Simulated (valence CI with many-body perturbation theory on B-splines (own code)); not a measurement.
Results of a calculation; reference values are marked as such.
Bh⁷⁵⁺ in three bases

Method: relativistic CI+MBPT: four valence electrons over a frozen Dirac-Fock core [Ar] 3d10, radial functions for each j: 9 s, 9 p, 8 d, 6 f, 3 g, 1 h, with the one-electron correlation potential Σ1, the two-electron term Σ2, the three-electron term Σ3, Breit, model QED; selected CI, second order for the rest, scaled by the run's own slope (own B-spline code, finite nucleus).

No measured spectrum was set against this ion. As an estimate, large intervals hold to a few tenths of a per cent, small ones and those within an open d or f shell to about a per cent.

The reference run has the lowest level (4s^2 4p1/2^2) J=0 and an ionisation energy of 6651.13 eV. Its largest variational space holds 19998 state functions.

Levels are named by their leading jj configuration (3d3/2^4 stands for four electrons in 3d with j = 3/2), which in mixed levels can hold well under half, so a name can repeat and another be missing.

Changed runs:
A. basis 6 s, 6 p, 5 d, 3 f, 1 g
B. basis 5 s, 5 p, 4 d, 2 f

Excitation energies of the reference run in cm⁻¹, and shifts in cm⁻¹:

| Level | Reference | A | B |
| --- | --- | --- | --- |
| (4s^2 4p1/2 4p3/2) J=1 | 5818500 | -189 | -672 |
| (4s^2 4p1/2 4p3/2) J=2 | 5872200 | -65 | -200 |
| (4s 4p1/2^2 4p3/2) J=2 | 7395260 | -191 | -606 |
| (4s 4p1/2^2 4p3/2) J=1 | 7582590 | -78 | -83 |
| (4s^2 4p1/2 4d3/2) J=2 | 8036520 | -96 | +37 |
| (4s^2 4p1/2 4d3/2) J=1 | 8305070 | +215 | +1454 |
| (4s^2 4p1/2 4d5/2) J=2 | 9271210 | -66 | +278 |
| (4s^2 4p1/2 4d5/2) J=3 | 9289580 | +72 | +857 |
| (4s 4p1/2^2 4d3/2) J=1 | 9630750 | -155 | +36 |
| (4s 4p1/2^2 4d3/2) J=2 | 9688380 | -22 | +562 |
| (4s 4p1/2^2 4d5/2) J=3 | 10829900 | -140 | +88 |
| (4s 4p1/2^2 4d5/2) J=2 | 10940000 | +123 | +1182 |
| Ionisation energy (eV) | 6651.13 | -0.06 | -0.20 |

Run times: 3 timed runs behind this took 20 to 40 s of wall time each, on one thread of Arm Neoverse V2. The hosts were shared with other jobs, which can slow a run.
